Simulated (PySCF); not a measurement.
Method: PySCF with TPSSh-D3(BJ)/def2-TZVP // TPSS-D3(BJ)/def2-SVP. Isolated molecules, 0 K electronic values unless said otherwise. 

Reference species: [Pt(CO)4] (neutral, multiplicity 1).

- HOMO = -7.15 eV
- LUMO = -1.68 eV
- HOMO–LUMO gap = 5.47 eV

Changed species: [Pt(CO)3(CS)] (L = CS; the reference has L = CO).

**Question.** Predict the effect on the HOMO, LUMO and HOMO–LUMO gap.

**Answer.** the HOMO goes up by 0.31 eV, to -6.84 eV; the LUMO falls by 0.89 eV, to -2.57 eV; the HOMO–LUMO gap decreases by 1.20 eV, to 4.27 eV.
